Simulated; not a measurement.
Reaction: MgF2 (SMILES [F][Mg][F]) → MgF2+ (parent SMILES [F][Mg][F], doublet) + e-
Each species at its own B3LYP-D3(BJ)/def2-TZVP minimum.

Total energies in hartree. Open shells are spin-unrestricted; no spin-orbit coupling. Correlated methods leave the cores frozen. No relativity. The spin of F2Mg+ (parent SMILES [F][Mg][F], doublet) was assumed, and the state is the lowest solution found for it.

```csv
species,HF/def2-TZVPP,CCSD(T)/def2-TZVPP,HF/def2-QZVPP,CCSD(T)/def2-QZVPP,CCSDT(Q)/def2-TZVPP
1: MgF2 (SMILES [F][Mg][F]),-398.70656,-399.26601,-398.72791,-399.34202,-399.26678
"2: MgF2+ (parent SMILES [F][Mg][F], doublet)",-398.26853,-398.76570,-398.29074,-398.83672,-398.76734
```

Work out the adiabatic ionisation energy (electronic) in eV: take Hartree-Fock from def2-QZVPP, extrapolate the CCSD(T) correlation energy as X^-3 (X = 3, 4), and add CCSDT(Q) - CCSD(T) in def2-TZVPP. 1 hartree = 27.211 eV.


Species 1: correlation (64·(-0.61411) - 27·(-0.55945))/37 = -0.65400; step -0.00077; E1 = -398.72791 + (-0.65400) + (-0.00077) = -399.38268
Species 2: correlation (64·(-0.54598) - 27·(-0.49717))/37 = -0.58160; step -0.00164; E2 = -398.29074 + (-0.58160) + (-0.00164) = -398.87398
-1·E1 +1·E2 = 0.50870 hartree = 13.84 eV.
